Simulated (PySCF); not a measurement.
A series of related molecules.

All values: PBE0/pcSseg-1 (PySCF) at GFN2-xTB geometries, gas phase, one conformer each.

**Question.** Rank by LUMO energy, lowest first.
A. `C=CO/C([SiH3])=C(/[SiH3])C=O`
B. `C=CO/C([SiH3])=C\[SiH3]`
C. `C=COC(=C)[SiH3]`
D. `C=COC/C([SiH3])=C/[SiH3]`

**Answer.** A (-2.08 eV), D (-0.99 eV), B (-0.77 eV), C (-0.27 eV).

**Question.** Rank by dipole moment, highest first.
A. `[CH2:1]=[CH:2][O:3]/[C:4]([SiH3:5])=[C:6](/[SiH3:7])[CH:8]=[O:9]` with C1–C2–O3–C4 160°, C2–O3–C4–Si5 155°, C4–C6–C8–O9 169°
B. `[CH2:1]=[CH:2][O:3]/[C:4]([SiH3:5])=[CH:6]\[SiH3:7]` with C1–C2–O3–C4 -178°, C2–O3–C4–Si5 11°
C. `[CH2:1]=[CH:2][O:3]/[C:4]([SiH3:5])=[CH:6]/[CH3:7]` with C1–C2–O3–C4 162°, C2–O3–C4–Si5 154°
D. `[CH2:1]=[CH:2][O:3][C:4](=[CH2:5])[SiH3:6]` with C1–C2–O3–C4 -163°, C2–O3–C4–C5 21°

**Answer.** A (2.89 D), B (1.73 D), C (1.57 D), D (1.00 D).

**Question.** Rank by the lowest IAO charge on any atom, highest value first.
A. `C=COC(=C)[SiH3]`
B. `C=CO/C([SiH3])=C\[SiH3]`
C. `C=CO/C([SiH3])=C(/[SiH3])C=O`

**Answer.** A (-0.386 e), C (-0.412 e), B (-0.475 e).

All values together:

```csv
SMILES,change,formula,μ (D),HOMO (eV),LUMO (eV),lowest IAO charge (e),highest IAO charge (e),lowest Hirshfeld charge (e),highest Hirshfeld charge (e)
C=CO/C([SiH3])=C\[SiH3],parent,C4H10OSi2,1.73,-6.59,-0.77,-0.475 (C),+0.606 (Si),-0.170 (C),+0.310 (Si)
C=COC/C([SiH3])=C/[SiH3],CH2 inserted into a O-C bond,C5H12OSi2,1.47,-7.04,-0.99,-0.424 (C),+0.597 (Si),-0.151 (C),+0.306 (Si)
C=COC(=C)[SiH3],terminal Si group replaced by H,C4H8OSi,1.00,-6.69,-0.27,-0.386 (C),+0.619 (Si),-0.135 (C),+0.313 (Si)
C=CO/C([SiH3])=C/C,Si replaced by C,C5H10OSi,1.57,-6.37,-0.17,-0.414 (C),+0.596 (Si),-0.140 (C),+0.308 (Si)
C=CO/C([SiH3])=C(/[SiH3])C=O,H on C replaced by CHO,C5H10O2Si2,2.89,-7.21,-2.08,-0.412 (O),+0.615 (Si),-0.217 (O),+0.317 (Si)
```

Conformers: `[CH2:1]=[CH:2][O:3]/[C:4]([SiH3:5])=[CH:6]\[SiH3:7]` with C1–C2–O3–C4 -178°, C2–O3–C4–Si5 11°; `[CH2:1]=[CH:2][O:3][CH2:4]/[C:5]([SiH3:6])=[CH:7]/[SiH3:8]` with C1–C2–O3–C4 3°, C2–O3–C4–C5 170°, O3–C4–C5–Si6 -23°; `[CH2:1]=[CH:2][O:3][C:4](=[CH2:5])[SiH3:6]` with C1–C2–O3–C4 -163°, C2–O3–C4–C5 21°; `[CH2:1]=[CH:2][O:3]/[C:4]([SiH3:5])=[CH:6]/[CH3:7]` with C1–C2–O3–C4 162°, C2–O3–C4–Si5 154°; `[CH2:1]=[CH:2][O:3]/[C:4]([SiH3:5])=[C:6](/[SiH3:7])[CH:8]=[O:9]` with C1–C2–O3–C4 160°, C2–O3–C4–Si5 155°, C4–C6–C8–O9 169°.

**Question.** Give the shifts from the parent, `C=CO/C([SiH3])=C\[SiH3]`.

**Answer.** 
| SMILES | change in μ (D) | change in HOMO (eV) | change in LUMO (eV) |
| --- | --- | --- | --- |
| C=COC/C([SiH3])=C/[SiH3] | -0.26 | -0.45 | -0.22 |
| C=COC(=C)[SiH3] | -0.73 | -0.10 | +0.50 |
| C=CO/C([SiH3])=C/C | -0.16 | +0.22 | +0.60 |
| C=CO/C([SiH3])=C(/[SiH3])C=O | +1.16 | -0.62 | -1.31 |

Time and hardware: 5 timed runs behind this (PBE0/pcSseg-1 NMR shielding; inputs of 14 to 20 atoms) took 21 to 45 s of wall time each (median 27 s), on one thread of Arm Neoverse V1. The hosts were shared, so the times are rough.
